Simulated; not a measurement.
The protactinium ion Pa40+, 51 electrons, occupied as [Kr] 4d10 4f5 (the NIST ground configuration). Calculated with a radial shooting solver on a logarithmic mesh with Libxc functionals: scalar-relativistic Kohn-Sham, PBE, spin-polarised, spherical densities, finite nucleus; open shells are filled with parallel spins first (spin-orbit coupling, left out, can overturn this in heavy ions); Fermi nuclear charge, rms radius 5.6995 fm.

Local quantities along the radius. ELF = 1/(1 + alpha^2) is the electron localisation function; alpha = (tau - tau_W)/tau_unif compares the Pauli kinetic energy density with that of the uniform gas (summed over spins); r v_xc is r times the local exchange-correlation potential of spin up (hartree bohr); -r V(r) is the screened charge that the Kohn-Sham potential of spin up presents (atomic units); 4 pi r^2 rho is in e/bohr. tau is taken from the large components.

r (bohr),ELF,alpha,r v_xc,-r V(r),4 pi r^2 rho
0.00092,1.000,0.02045,-0.1599,90.53,18.62
0.001188,0.999,0.02287,-0.1788,90.36,26.02
0.001535,0.999,0.02629,-0.2031,90.15,35.83
0.001983,0.999,0.03128,-0.2329,89.89,48.38
0.002562,0.998,0.03884,-0.2684,89.54,63.75
0.003309,0.997,0.05082,-0.3089,89.11,81.41
0.004274,0.995,0.07093,-0.3530,88.56,99.87
0.005521,0.989,0.1070,-0.3985,87.87,116.5
0.007132,0.970,0.1767,-0.4415,87.02,127.8
0.009213,0.907,0.3201,-0.4780,85.96,130.7
0.0119,0.726,0.6144,-0.5048,84.66,125.1
0.01537,0.454,1.097,-0.5237,83.08,116.8
0.01986,0.335,1.409,-0.5507,81.18,116.8
0.02565,0.448,1.111,-0.6392,78.95,134.0
0.03287,0.659,0.7195,-0.7662,76.43,161.6
0.04246,0.742,0.5891,-0.8668,73.41,178.1
0.05485,0.610,0.7994,-0.9018,69.97,164.8
0.07085,0.373,1.295,-0.8995,66.15,142.7
0.09153,0.452,1.100,-1.018,62.11,149.8
0.1182,0.694,0.6641,-1.204,57.95,167.3
0.1527,0.647,0.7392,-1.227,53.80,138.0
0.1973,0.290,1.564,-1.126,49.85,90.31
0.2548,0.472,1.058,-1.312,46.45,89.78
0.3292,0.759,0.5636,-1.473,43.70,91.44
0.4252,0.692,0.6666,-1.279,41.88,50.15
0.5493,0.297,1.540,-0.8145,40.90,12.44
0.7096,0.021,6.850,-0.6055,40.61,1.229
0.9166,0.000,64.17,-0.2746,40.27,0.03977
1.184,0.000,1449,-0.06384,40.06,0.0003250

On this mesh the ELF has minima near r = 0.020, 0.081, 0.20 bohr, which separate the shells, and maxima near 0.042 (0.74), 0.13 (0.72), 0.37 (0.76).

Self-consistent cycle (total energy in hartree, residual of the potential): 1: -26045.74245, 1e+02; 2: -26173.11037, 8e+01; 3: -26257.39452, 2e+00; 4: -26257.85600, 1e+00; 5: -26257.67344, 1e-01; 6: -26257.67043, 4e-03; 7: -26257.67065, 2e-03; 8: -26257.67071, 3e-05; 9: -26257.67071, 9e-06; 10: -26257.67071, 4e-06; 11: -26257.67071, 9e-07; 12: -26257.67071, 4e-08; 13: -26257.67071, 4e-09.

Run time: the run behind this took 0.28 s (wall time) on one thread of Arm Neoverse N1. The host was shared, so the time is rough.
